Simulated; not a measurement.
The same atomization along the group B, Al, Ga, In.

Computed with an electronic-structure code on PBE0-D4/def2-TZVP structures; ΔE is electronic, products minus reactants. CBS: MP2 limit from def2 TZ/QZ plus the TZ coupled-cluster correction, frozen cores. This one scheme is used for every species, atoms too. Functionals use def2-TZVPP. Open shells (•) are unrestricted, without spin–orbit coupling. Spin–orbit coupling would lower the free atoms: a little for Al, B, C, O; clearly for Ga; strongly for In. Elements past krypton have def2 core potentials. Bonds to Ga, In are less sure, by a few kJ/mol each and by 10 to 20 or more in all where they break to atoms, as the def2 sets lack core-valence functions. Scalar relativity is left out up to krypton. Each species was taken in one conformer, which may not be the lowest.

| reaction | ωB97M-V (kJ/mol) |
| --- | --- |
| `CCB(O)O` → 2 C• + B• + 7 H• + 2 O• | 4975 |
| `C[CH2][Al]([OH])[OH]` → 2 C• + Al• + 7 H• + 2 O• | 4664 |
| `C[CH2][Ga]([OH])[OH]` → 2 C• + Ga• + 7 H• + 2 O• | 4435 |
| `C[CH2][In]([OH])[OH]` → 2 C• + In• + 7 H• + 2 O• | 4271 |

Question: Give the CCSD(T)/CBS values in the same order. (Best estimate.)

Answer: Computed: 4956, 4672, 4464, 4299 kJ/mol.

Largest T1 diagnostic: 0.018, for Al•.

For atomizations the MP2-based limit and the directly extrapolated one differ by several kJ/mol either way, and by 10 to 25 for some Ge, Se and Sn compounds, so smaller differences from it don't rank the levels.

Wall-clock times of runs on species here (12 atoms): PBE0-D4/def2-TZVPP single point (4 runs), 3.1 to 4.1 s each; wB97M-V/def2-TZVPP single point (4 runs), 12 to 15 s each; PBE0-D4/def2-TZVP relaxation (4 runs), 33 s to 2.7 min each; CCSD(T)/def2-TZVPP single point (4 runs), 2.9 to 7.2 min each. They ran on 4 threads of various Arm Neoverse and Intel Xeon processors. The hosts were shared with other jobs. The program was a development build.
